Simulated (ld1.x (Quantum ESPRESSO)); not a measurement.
# PBE TM dataset for W, fully relativistic all-electron reference.

W (Z = 74), norm-conserving Troullier–Martins (Kleinman–Bylander form), made with ld1.x (Quantum ESPRESSO) 7.5 (PBE, fully relativistic). Core [Xe] 4f14, reference 5d3 6s0 6p0 (charge +3). Waves: 6s (bound, empty): rc 2.15 bohr; 5d (bound): rc 1.95 bohr; 6p (bound, empty): rc 2.80 bohr. Local part: the p channel. Core correction: none.

Open shells are filled in proportion to 2j + 1 (rel_dist='average').

Task: Does the generator finish with these settings?

Result: Yes, a potential is produced.

Task: Estimate the cutoffs (Ry, on a coarse ladder) from which the occupation-weighted sum of valence levels, in a spherical-Bessel basis at the reference potential, stays within 10 and 1 mRy of its value at 400 Ry.

Result: 30 Ry and 35 Ry.

Task: What does a ghost test show?

Result: No extra level below or beside the all-electron valence levels (s, d3/2, d5/2, p1/2, p3/2, f tested).

Task: Tests: 5d4 6s2 6p0; 5d4 6s1 6p0; 5d4 6s0 6p0; 5d5 6s0 6p0; 5d2 6s0 6p0; 5d4.5 6s1.5 6p0; 5d3 6s2 6p1. Which has the largest error in its energy relative to the reference configuration, and how large is it?

Result: 5d3 6s2 6p1, with +536 meV (all-electron minus pseudo) on -45.97 eV.

The run behind this took 1.8 s of wall time on one thread (processor not recorded).
